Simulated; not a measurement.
`C[N](C)[Sn][NH2]` + H–F → `[NH2][Sn][F]` + `CNC`  (ligand exchange at the Sn–N bond)

Gas-phase electronic energies from the program, PBE0-D4/def2-TZVP geometries. CCSD(T)/CBS is the MP2 limit (def2-TZVPP, def2-QZVPP) plus CCSD(T) − MP2 in def2-TZVPP, frozen cores. This one scheme is used for every species. DFT in def2-TZVPP. def2 core potentials past Kr. For Sn outer-core shells are correlated without core-valence functions, which leaves a few kJ/mol of doubt a bond. One conformer a species, not always the lowest.

```tsv
level	ΔE (kcal/mol)
LDA (SPW92)	-15.5
B97M-V	-21.7
ωB97M-V	-19.9
B2PLYP	-19.8
CAM-B3LYP	-23.0
HF/def2-SVP	-24.3
MP2/def2-QZVPP	-14.3
SCS-MP2/def2-QZVPP	-16.9
```

(1) What does CCSD(T)/CBS give? (An estimate is asked.)

Largest T1 diagnostic among the species: 0.017.

Answers

(1) Computed: -16.3 kcal/mol. The listed levels differ from it by 0.8, -5.4, -3.6, -3.5, -6.7, -8.0, 2.0, -0.6 kcal/mol.

At CCSD(T), def2-SVP lies −1.0 kcal/mol from the extrapolated value and def2-TZVPP +0.8 kcal/mol. Leaving LDA and LC-ωPBE aside and taking each functional with its dispersion term where it has one, the values, not all of them listed here, spread over 4.8 kcal/mol, from B97M-V to revPBE-D4. LDA lies +4.9 kcal/mol from PBE without D4. In def2-TZVPP, CCSD(T) changes the Hartree–Fock value by +9.8 kcal/mol (the triples alone add +1.6 kcal/mol) and MP2 changes it by +11.6 kcal/mol.

CCSD(T)/CBS has its own doubt, a few kJ/mol and more with outer-core shells, so smaller differences from it don't rank the levels.

Wall times of runs on species here (2 to 13 atoms): CCSD(T)/def2-QZVPP single point, 0.75 s on 2 threads; PBE-D4/def2-TZVPP single point (4 runs), 0.2 to 3.8 s each on 2 to 4 threads; B97M-V/def2-TZVPP single point (4 runs), 0.45 to 10 s each on 2 to 4 threads; PBE0-D4/def2-TZVP vibrational analysis (4 runs), 1.2 s to 4.6 min each on 2 to 4 threads. The processor was Intel Xeon Platinum 8259CL (where recorded). Some hosts were shared with other jobs. The program was a development build.
